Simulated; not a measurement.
Coupled-cluster diagnostics for nido-2,3-C2B4H8 (F for H, site c on C) (C₂H₇B₄F).

Geometry of the singlet (B3LYP-D4/def2-SVP):

```csv
atom,x (Å),y (Å),z (Å)
B1,-1.251,0.606,-0.268
B2,1.175,-0.305,0.691
B3,-0.536,-0.112,1.201
B4,-0.212,-0.831,-0.328
C5,-0.074,0.683,-1.240
C6,1.170,0.257,-0.728
F7,2.161,0.001,-1.591
H8,-0.182,0.781,-2.324
H9,-2.416,0.729,-0.509
H10,2.019,-0.968,1.215
H11,-1.069,-0.563,2.171
H12,-0.403,-1.915,-0.787
H13,-1.006,1.123,0.937
H14,0.624,0.514,1.562
```

Correlated methods freeze 7 core orbitals. Another isomer (singlet) lies 1.58 eV lower at PBE0-D4/def2-TZVP; other spin states weren't run for this one.

(1) Estimate the CCSD(T) correlation energy, the shares of MP2 and (T), T1 and the reference's ⟨S²⟩ for: charge 0, singlet, own geometry in def2-SVP; and the rough time on 4 threads of Arm Neoverse V1 on a shared host.

Answers

(1) 
```csv
state,basis,correlation (eV),MP2 share (%),(T) share (%),T1,⟨S²⟩ (pure),wall time
"charge 0, singlet, own geometry",def2-SVP,-25.131,91.1,3.7,0.011,0.00 (0.00),16 s
```
Customary marks for T1 are 0.02 (closed shells), 0.045 (open shells) and about 0.05 (3d metals). T1 stays under 0.02 throughout.
